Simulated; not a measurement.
## Isomers of C5H8O2

4 of its isomers, all singlets with charge 0: A = delta-valerolactone `O=C1CCCCO1`; B = methyl cyclopropanecarboxylate `COC(=O)C1CC1`; C = `CC1CCC(=O)O1`; D = methyl crotonate `C/C=C/C(=O)OC`.

Shapes, held fixed at every level: PBE0-D4/def2-TZVP. Flexible molecules stand in one conformer, not always the lowest. Programs: an electronic-structure code.

Electronic energies in kJ/mol, without zero-point or thermal terms.

```csv
level,kind,B − A,C − A,D − A
HF/def2-TZVPP,Hartree–Fock,+76.8,-22.6,+31.8
SPW92/def2-TZVPP,LDA,+88.2,-19.5,+72.3
PBE-D4/def2-TZVPP,GGA,+77.7,-23.1,+47.7
PBE0-D4/def2-TZVPP,global hybrid,+81.7,-22.8,+59.9
MP2/def2-SVP,perturbation theory,+71.8,-24.4,+55.4
CCSD/def2-TZVPP,coupled cluster or CI,+81.0,-24.5,+50.3
CCSD(T)/CBS estimate,coupled cluster or CI,+82.6,-24.1,+49.1
```

The highest level, CCSD(T)/CBS estimate, puts C lowest of these. All levels agree on that. The B − A difference spans +71.8 to +88.2 kJ/mol over the levels. The CBS estimate extrapolates MP2 from def2-TZVPP and def2-QZVPP and adds CCSD(T) − MP2 in the triple-zeta set, cores frozen.

Timing: 24 of the runs behind this (inputs of 15 atoms) needed 1.4 s to 8.8 min of wall time each (median 4.7 s), on 2 to 8 threads of AMD EPYC 7R13 or Arm Neoverse V1, plus one NVIDIA H100 GPU for 18 of the runs. The hosts and some GPUs were shared, and the program was a development build.
